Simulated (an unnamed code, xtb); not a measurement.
## Two structures of CH4CaFN

We compare I, a singlet given by its coordinates, with II, a singlet given by its coordinates. Both are isolated molecules in the gas phase, relaxed with PBE0-D3(BJ)/def2-SVP.

I (Å):

```yaml
atoms:
  - { symbol: C, position_ang: [-1.5411, -0.2588, 1.2032] }
  - { symbol: Ca, position_ang: [0.9773, 1.7726, 0.6412] }
  - { symbol: F, position_ang: [2.5205, 1.0987, -0.3903] }
  - { symbol: N, position_ang: [-0.9179, 1.0342, 1.3490] }
  - { symbol: H, position_ang: [-2.5105, -0.2416, 0.6591] }
  - { symbol: H, position_ang: [-1.7396, -0.7829, 2.1634] }
  - { symbol: H, position_ang: [-0.8883, -0.9389, 0.6239] }
  - { symbol: H, position_ang: [-1.5527, 1.6281, 1.8871] }
```

Close contacts (Å): C1–N4 1.44, Ca2–F3 1.97, Ca2–N4 2.15, C1–H5 1.11, C1–H6 1.11, C1–H7 1.11, N4–H8 1.02.

II (Å):

```xyz
8

C    -1.5959   -0.2267    1.1724
Ca    0.9527    0.9320    0.2991
F     2.6002    1.9507   -0.0991
N    -0.8480    0.9679    1.4590
H    -2.5963   -0.0715    0.7090
H    -1.7614   -0.9121    2.0341
H    -1.0492   -0.8613    0.4255
H    -1.3546    1.5323    2.1365
```

Close contacts (Å): C1–Ca2 2.93, C1–N4 1.44, Ca2–F3 1.98, Ca2–N4 2.14, C1–H5 1.11, C1–H6 1.11, C1–H7 1.12, N4–H8 1.02.

Task: Estimate which is lower in electronic energy at CCSD(T)/def2-TZVP, and by roughly how much.

Result: Too close to call at this level: CCSD(T)/def2-TZVP gives E(II) − E(I) = −0.04 kcal/mol.

Level by level:

```
               level              geometry  E(II) − E(I) (kcal/mol)  departure from the last row (kcal/mol)  job, with rough time for the two
PBE0-D3(BJ)/def2-SVP  PBE0-D3(BJ)/def2-SVP                     −0.48                                   −0.44                optimisation, 62 s
        HF/def2-TZVP  PBE0-D3(BJ)/def2-SVP                     +0.35                                   +0.39           part of the CCSD(T) run
       MP2/def2-TZVP  PBE0-D3(BJ)/def2-SVP                     −0.02                                   +0.02           part of the CCSD(T) run
   CCSD(T)/def2-TZVP  PBE0-D3(BJ)/def2-SVP                     −0.04                                                        single point, 85 s
```

The largest departure from CCSD(T)/def2-TZVP is that of PBE0-D3(BJ)/def2-SVP, 0.44 kcal/mol. Levels run at GFN2-xTB geometries aren't shown.

With harmonic frequencies from PBE0-D3(BJ)/def2-SVP (ideal gas, rigid rotor, one conformer each, 298.15 K, 1 atm): on the last row, ΔE + ΔZPE = −0.19 kcal/mol. A mode under 50 cm⁻¹ makes harmonic enthalpies and free energies unreliable, so none is given.

The correlated steps freeze 8 core orbitals; the last core shell of Ca is correlated, in a basis made for valence electrons. Codes used: unnamed code; the last row on 2 threads of Arm Neoverse V1 on a shared host.
